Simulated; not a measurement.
**Worked example: the step energy**

An elementary step of C$_{2}$H$_{10}$OSi, singlet (C₂H₈OSi (CC[SiH2]O) + H₂ → SiH₄O ([OH][SiH3]) + C₂H₆ (CC); Si–C, H–H broken or loosened, Si–H, C–H formed or tightened). “Start” and “end” are the PBE0-D4/def2-TZVP structures reached by relaxing down either side of its saddle point, with the molecules still in contact.

Basis: def2-TZVPP and def2-QZVPP; cores frozen in the correlated methods.

Energies in eV:

| quantity | end | start |
| --- | --- | --- |
| Hartree–Fock, triple zeta (X = 3) | -12121.87849 | -12121.40278 |
| Hartree–Fock, quadruple zeta (X = 4) | -12122.35506 | -12121.87715 |
| MP2 correlation, X = 3 | -20.36748 | -20.62294 |
| MP2 correlation, X = 4 | -21.79844 | -22.06807 |
| CCSD(T) correlation, X = 3 | -22.58300 | -22.78446 |

Question: Work out the step energy at the basis limit: extrapolate Hartree–Fock as E(X) = E∞ + A exp(−7.88 √X) and the MP2 correlation as E(X) = E∞ + B X^−2.97 (the exponents that Neese and Valeev fitted for def2-TZVPP and QZVPP), then add CCSD(T) − MP2 in triple zeta.

Answer: Each step is linear, so take the differences first (end − start): Hartree–Fock -0.47571 (X = 3) and -0.47791 (X = 4); MP2 correlation 0.25546 and 0.26963; CCSD(T) correlation 0.20146.
Two points give E∞ = E(4) + w [E(4) − E(3)], with w = 1/(exp(7.88 (2 − √3)) − 1) = 0.1377 for Hartree–Fock and w = 1/((4/3)^2.97 − 1) = 0.7407 for the correlation.
Hartree–Fock: -0.47791 + 0.1377 × (-0.00220) = -0.4782 eV.
MP2 correlation: 0.26963 + 0.7407 × 0.01417 = 0.2801 eV.
CCSD(T) − MP2: 0.20146 − 0.25546 = -0.0540 eV.
Sum: -0.4782 + 0.2801 + (-0.0540) = -0.2521 eV, or -5.81 kcal/mol. Plain CCSD(T) in triple zeta gives -0.2742 eV, so the larger basis shifts the result by 0.0221 eV.

The T1 diagnostic stays at or below 0.012.

Labels in which every atom is bracketed show which atoms are joined, not bond orders.

For scale, one of the runs: CCSD(T)/def2-TZVPP, 275 basis functions, launched by `dft run in.yaml --threads 8 --pin off --events-out ev --progress --plain --max-ram 19148MiB`. Time: 69 s of wall clock on 8 CPU threads of an AMD EPYC 7R43; the host was shared. Peak host memory: 7.5 GiB.
